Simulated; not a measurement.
PBE exchange is replaced step by step with exact exchange (0 % is PBE, 25 % PBE0; no dispersion term), basis def2-SVP. System: Co(NO)(CO)3 (CoC₃NO₄). The state is a singlet with charge 0. Geometry: r2SCAN-D4/def2-SVP.

Geometry of the singlet:

```tsv
atom	x (Å)	y (Å)	z (Å)
Co1	0.150	0.014	0.067
N2	1.646	0.169	0.733
O3	2.694	0.281	1.200
C4	0.069	-1.031	-1.386
O5	0.042	-1.706	-2.314
C6	-0.591	1.549	-0.483
O7	-1.043	2.546	-0.826
C8	-1.094	-0.686	1.149
O9	-1.873	-1.136	1.861
```

```csv
exact exchange (%),HOMO (eV),LUMO (eV),gap (eV)
0,-6.23,-3.21,3.01
10,-6.67,-2.82,3.85
25,-7.31,-2.18,5.13
40,-7.92,-1.51,6.41
```

Fit a straight line to the column «gap (eV)» against the share of exact exchange and predict its value at 15 %.

With x = exact exchange (%) and y = gap (eV): mean x = 18.75, mean y = 4.6; Σ(x − x̄)(y − ȳ) = 78.15, Σ(x − x̄)² = 918.8; slope b = 0.08506, intercept a = ȳ − b·x̄ = 3.005. The residuals of the fitted rows reach 0.01. At x = 15 the line gives 3.005 + (0.08506 × 15) = 4.28; the run gave 4.28, the same within rounding.

Timing: 5 timed runs behind this (inputs of 9 atoms) took 0.85 to 1.7 s of wall time each (median 1.4 s), on 4 threads of Intel Xeon 6975P-C. Launch command: `dft run in.yaml --threads 4 --pin off --events-out ev --progress --plain --max-ram 8704MiB`. The hosts were shared, and the program was a development build.
